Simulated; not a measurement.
U II, 91 electrons, occupied as [Rn] 5f3 7s2. Method: scalar-relativistic Kohn-Sham, r2SCAN, spin-polarised, spherical densities, finite nucleus; open shells are filled with parallel spins first (spin-orbit coupling, left out, can overturn this in heavy ions); meta-GGA in the generalised Kohn-Sham scheme; Fermi nuclear charge, rms radius 5.8571 fm; computed with a radial shooting solver on a logarithmic mesh with Libxc functionals.

Unscreened Slater integrals over Kohn-Sham orbitals (hartree). They are taken over the spin-up orbitals.

integral,value
"F0(7s,7s)",0.24369
"F0(7s,5f)",0.30371
"G3(7s,5f)",0.022684
"F0(7s,6p)",0.29627
"G1(7s,6p)",0.029300
"F0(7s,6s)",0.30317
"G0(7s,6s)",0.012817
"F0(5f,5f)",0.63696
"F2(5f,5f)",0.31165
"F4(5f,5f)",0.20123
"F6(5f,5f)",0.14685
"F0(5f,6p)",0.54629
"F2(5f,6p)",0.25368
"G2(5f,6p)",0.18394
"G4(5f,6p)",0.13328
"F0(5f,6s)",0.61811
"G3(5f,6s)",0.20665
"F0(6p,6p)",0.50085
"F2(6p,6p)",0.27380
"F0(6p,6s)",0.54540
"G1(6p,6s)",0.34188
"F0(6s,6s)",0.61057

Derived for the open shells (J is the average intra-shell exchange parameter used in DFT+U). 5f: F4/F2 = 0.646, F6/F2 = 0.471, J = (286 F2 + 195 F4 + 250 F6)/6435 = 0.02565 hartree.

The run behind this took 0.29 s (wall time) on one thread (processor not recorded).
